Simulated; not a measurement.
A set of 12 reactions (ligand exchange), with CCSD(T)/CBS values in kJ/mol:

| reaction | ΔE |
| --- | --- |
| `C[Se][SiH2]O` + `NC=O` → `O=CN[SiH2]O` + `C[SeH]` | -10.2 |
| `F[SiH](F)[AlH2]` + `N=C(N)O` → `N/C(O)=[N]\[AlH2]` + `F[SiH2]F` | -128.5 |
| `[OH][Ti-]1([F])([F])[O]C=CC=[O+]1` + CH₃OH → `C[O][Ti]([OH])([F])[F]` + `O=C/C=C\O` | 28.8 |
| `C=[N][InH2]` + CH₃OH → `C[O][InH2]` + `C=N` | -43.1 |
| `BN([SiH3])[SiH2]F` + H₂Se → `F[SiH2][SeH]` + `BN[SiH3]` | -6.6 |
| `C[SiH](F)BS` + `N[SiH3]` → `[SiH3]NBS` + `C[SiH2]F` | -129.5 |
| `BCB(B)F` + `OC(O)O` → `BOC(O)O` + `BB(C)F` | -122.5 |
| `O=C1OC1[SiH3]` + `[NH2][AlH][OH]` → `[OH][AlH][NH][SiH3]` + `O=C1CO1` | -57.5 |
| `[SiH3][BH][GaH2]` + `[CH3][AlH][SH]` → `[CH3][AlH][S][SiH3]` + `[BH2][GaH2]` | -66.1 |
| `O[SiH2][SiH2]P` + `O[SiH2]F` → `O[SiH2]O[SiH2]F` + `[SiH3]P` | -131.0 |
| `N[SiH3]` + `OB(S)Cl` → `[SiH3]OB(S)Cl` + NH₃ | -43.5 |
| `O[SiH2]C(O)O` + `[SH][GeH3]` → `O[SiH2][S][GeH3]` + `OCO` | -96.0 |

Gas-phase electronic energies from the program, PBE0-D4/def2-TZVP geometries. CCSD(T)/CBS adds triple-zeta CCSD(T) − MP2 to the extrapolated MP2 energy (def2 sets, frozen cores). This one scheme is used for every species. Double bonds are as drawn, so ΔE can hold a change between cis and trans. DFT in def2-TZVPP. B3LYP here is the variant with VWN-RPA as its local correlation; programs differ in this. Elements past krypton have def2 core potentials. For Ga, Ge, In, Se, Ti outer-core shells are correlated without core-valence functions, which leaves a few kJ/mol of doubt a bond. Scalar relativity is left out up to krypton. One conformer a species, not always the lowest.

Give the mean, mean absolute and largest difference (level minus CCSD(T)/CBS, kJ/mol) for: PBE-D4, r2SCAN-D4, B3LYP-D4, ωB97X-V, ωB97M-V, B2PLYP, PBE, r2SCAN, PBE0, HF/def2-TZVPP, SCS-MP2/def2-TZVPP, CCSD(T)/def2-TZVPP, HF/CBS(def2), CCSD/CBS(def2). (An estimate is asked.)

The program gave:
```
             level  mean  mean absolute  largest
            PBE-D4   5.7           11.1     27.7
         r2SCAN-D4   0.5            3.4     -6.5
          B3LYP-D4  -0.6            2.5     -9.1
           ωB97X-V   0.5            2.4     -8.2
           ωB97M-V  -0.8            2.8     -5.7
            B2PLYP  -3.0            4.4    -15.7
               PBE   5.3           12.5    -26.8
            r2SCAN   0.3            3.7     -8.4
              PBE0   3.4            8.3    -17.1
     HF/def2-TZVPP  -5.9            9.2    -29.0
SCS-MP2/def2-TZVPP  -4.9            5.9    -13.3
CCSD(T)/def2-TZVPP  -0.5            2.6     -5.4
      HF/CBS(def2)  -6.5           10.0    -32.4
    CCSD/CBS(def2)  -0.4            1.0     -4.1
```

The largest T1 diagnostic in the set is 0.023, for `[OH][Ti-]1([F])([F])[O]C=CC=[O+]1` (customary mark 0.02).

CCSD(T)/CBS is a level of theory with its own doubt, and the functionals carry their triple-zeta basis error, so these figures describe this set and don't rank the functionals.

Wall-clock times of runs on species here (3 to 13 atoms): PBE-D4/def2-TZVPP single point (46 runs), 0.35 to 6.6 s each on 2 to 4 threads, plus one NVIDIA H100 GPU for 2 of the runs; B3LYP-D4/def2-TZVPP single point (46 runs), 0.4 to 12 s each on 2 to 4 threads, plus one NVIDIA H100 GPU for 2 of the runs; wB97X-V/def2-TZVPP single point (46 runs), 0.75 to 17 s each on 2 to 4 threads, plus one NVIDIA H100 GPU for 2 of the runs; B97M-V/def2-TZVPP single point (35 runs), 0.85 to 15 s each on 2 to 4 threads, plus one NVIDIA H100 GPU for one of the runs; PBE0-D4/def2-TZVP relaxation (46 runs), 1.9 s to 4.6 min each on 2 to 4 threads, plus one NVIDIA H100 GPU for 2 of the runs; PBE0-D4/def2-TZVP vibrational analysis (35 runs), 4.1 s to 3.6 min each on 2 to 4 threads, plus one NVIDIA H100 GPU for one of the runs. They ran on various AMD EPYC, Arm Neoverse and Intel Xeon processors (where recorded). Some hosts and some GPUs were shared, and the program was a development build.
